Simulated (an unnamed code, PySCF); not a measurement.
Ways to break one bond of BOB:

A. BOB -> B[O] + [BH2] (BH2)
B. BOB -> [BH]OB + H atom

Quantity: bond dissociation energy (enthalpy at 298 K, with B3LYP-D3(BJ) rigid-rotor harmonic-oscillator terms), kcal/mol. Structures are relaxed separately at B3LYP-D3(BJ)/def2-TZVP in the unnamed code, one conformer each, not searched for the lowest. Frequencies are from the unnamed code or PySCF. Cores are frozen in the correlated levels unless marked. Open shells are spin-unrestricted. Spin-orbit coupling is left out. Non-relativistic. Basis-set limits of correlation are two-point, X^-3; Hartree-Fock from the larger set. The bracket is a focal-point correction in the basis named.

```json
[
 {"": "A", "HF/cc-pVQZ (unnamed code)": "99.1", "revPBE-D3(BJ)/def2-TZVPD (unnamed code + dftd3)": "116.3", "LC-wPBE-D3(BJ)/def2-TZVPD (unnamed code + dftd3)": "125.3", "RI-MP2/CBS(aug-cc-pVTZ,aug-cc-pVQZ)+[CCSD(T)-MP2]/aug-cc-pVTZ (unnamed code)": "129.3"},
 {"": "B", "HF/cc-pVQZ (unnamed code)": "81.3", "revPBE-D3(BJ)/def2-TZVPD (unnamed code + dftd3)": "95.6", "LC-wPBE-D3(BJ)/def2-TZVPD (unnamed code + dftd3)": "99.2", "RI-MP2/CBS(aug-cc-pVTZ,aug-cc-pVQZ)+[CCSD(T)-MP2]/aug-cc-pVTZ (unnamed code)": "103.9"}
]
```
